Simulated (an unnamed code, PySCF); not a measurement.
Energy difference R1 → P1, each structure at its B3LYP-D3(BJ)/def2-TZVP stationary point, reached from a drawn start; harmonic modes at that level show minima.
R1, F4H4 (SMILES F.F.F.F) (charge 0, multiplicity 1):
```xyz
8

F     -3.725    -0.777     0.000
H     -2.987    -0.202     0.000
F     -1.540     0.719     0.000
H     -0.736     0.224     0.000
F      0.687    -0.588     0.000
H      1.503    -0.118     0.000
F      3.006     0.620     0.000
H      3.791     0.123     0.000
```
P1, F4H4 (SMILES F.F.F.F) (charge 0, multiplicity 1):
| atom | x (Å) | y (Å) | z (Å) |
|---|---|---|---|
| F | 1.7599 | -0.0241 | 0.0000 |
| H | 1.2194 | 0.7712 | 0.0000 |
| F | 0.0241 | 1.7599 | 0.0000 |
| H | -0.7712 | 1.2194 | 0.0000 |
| F | -1.7599 | 0.0241 | 0.0000 |
| H | -1.2194 | -0.7712 | 0.0000 |
| F | -0.0241 | -1.7599 | 0.0000 |
| H | 0.7712 | -1.2194 | 0.0000 |

P less R. No zero-point or thermal terms. One arrangement of each flexible species, with no search for the lowest. No counterpoise correction.

Correlated levels freeze the cores.

Programs: unnamed code (Gaussian orbitals); PySCF for the D3/D4 terms. Each number belongs to the level named beside it.

Total energies in hartree:

```
structure  PBE/def2-TZVPPD  B3LYP-D3(BJ)/def2-TZVPPD  CCSD(T)/aug-cc-pVTZ
---------  ---------------  ------------------------  -------------------
R1             -401.616178               -402.011183          -401.427224
P1             -401.636921               -402.030295          -401.444218
```

### Question
Work out the reaction energy at each level in kJ/mol (1 hartree = 2625.49964 kJ/mol), and say how far PBE/def2-TZVPPD lies from CCSD(T)/aug-cc-pVTZ.

### Answer
- PBE/def2-TZVPPD: (-401.636921) − (-401.616178) = -0.020743 hartree = -54.5 kJ/mol
- B3LYP-D3(BJ)/def2-TZVPPD: (-402.030295) − (-402.011183) = -0.019112 hartree = -50.2 kJ/mol
- CCSD(T)/aug-cc-pVTZ: (-401.444218) − (-401.427224) = -0.016994 hartree = -44.6 kJ/mol
PBE/def2-TZVPPD less CCSD(T)/aug-cc-pVTZ: -9.9 kJ/mol. CCSD(T)/aug-cc-pVTZ is the level counted from, the highest shown, and no exact or measured value.

The unnamed code is a program for electronic structure.
